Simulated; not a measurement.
## Cost against result

Saddle point of CH7NO2Si, closed shell (CH₅NOSi ([NH][C]([OH])[SiH3]) + H₂O → CH₅NOSi ([NH2][C]([O])[SiH3]) + H₂O; bonds formed: H1–O7, N5–H6; bonds broken: H1–O2, H6–O7), PBE0-D4/def2-TZVP structure:

```xyz
12
angstrom
H -0.3037 -1.0811 -1.4773
O -0.2591 -1.2516 -0.2909
C 0.0504 -0.0975 0.1846
Si 0.2200 0.0020 2.0811
N 0.2304 0.9136 -0.6185
H 0.0321 0.4645 -1.8224
O -0.1951 -0.4650 -2.5389
H 1.3130 -0.9024 2.5099
H -1.0632 -0.4123 2.6965
H 0.5390 1.4050 2.4544
H 0.4782 1.7943 -0.1960
H -1.0421 -0.3694 -2.9825
```

Barriers are electronic and count from the start structure reached by relaxing down the imaginary mode.

Computed with an electronic-structure code (basis: as named in each row); correlated methods freeze the cores. B3LYP uses VWN-RPA correlation. Extrapolation: Hartree–Fock as exp(−7.88 √X), correlation as X^−2.97.

Times are rough, for one single point on 8 threads of a shared host (Intel Xeon 6975P-C).

The estimate by CCSD(T) at an estimated basis limit (MP2 extrapolated from triple and quadruple zeta, plus CCSD(T) − MP2 in triple zeta) is 56.0 kJ/mol.

| method | basis | time (s) | barrier (kJ/mol) | method less estimate |
| --- | --- | --- | --- | --- |
| HF | STO-3G | under 1 | 51.1 | -4.9 |
| PBE-D4 | STO-3G | under 1 | -106.7 | -162.7 |
| SPW92 | def2-SVP | under 1 | -13.0 | -69.0 |
| B3LYP-D4 | 6-31G | under 1 | 14.6 | -41.4 |
| PBE-D4 | def2-SVP | under 1 | 14.1 | -41.9 |
| PBE0-D4 | def2-SVP | under 1 | 28.9 | -27.1 |
| SPW92 | def2-TZVPP | under 1 | -1.4 | -57.4 |
| BLYP-D4 | def2-TZVPP | under 1 | 37.2 | -18.7 |
| PBE-D4 | def2-TZVPP | under 1 | 25.6 | -30.4 |
| BHLYP-D4 | def2-TZVPP | under 1 | 62.2 | 6.3 |
| B3LYP-D4 | def2-TZVPP | under 1 | 46.0 | -9.9 |
| wB97M-V | def2-SVP | 1 | 41.7 | -14.3 |
| PBE0-D4 | def2-TZVPP | 1 | 38.6 | -17.4 |
| CAM-B3LYP-D4 | def2-TZVPP | 1 | 45.7 | -10.2 |
| r2SCAN-D4 | def2-TZVPP | 1 | 31.1 | -24.8 |
| r2SCAN0-D4 | def2-TZVPP | 1 | 41.6 | -14.4 |
| CCSD(T) | def2-SVP | 2 | 53.9 | -2.1 |
| B2PLYP | def2-TZVPP | 2 | 48.7 | -7.3 |
| PBE-QIDH | def2-TZVPP | 2 | 46.5 | -9.5 |
| B97M-V | def2-TZVPP | 2 | 54.9 | -1.1 |
| wB97X-V | def2-TZVPP | 2 | 49.3 | -6.6 |
| wB97M-V | def2-TZVPP | 2 | 52.9 | -3.1 |
| RPA on PBE | def2-TZVPP | 2 | 52.4 | -3.6 |
| MP2 | def2-QZVPP | 8 | 47.2 | -8.8 |
| CCSD(T) | def2-TZVPP | 23 | 55.2 | -0.7 |

All methods are single points on the PBE0-D4 structures; a negative value means that the method puts the saddle structure below the start.

The T1 diagnostic stays at or below 0.016.

Labels in which every atom is bracketed show which atoms are joined, not bond orders.
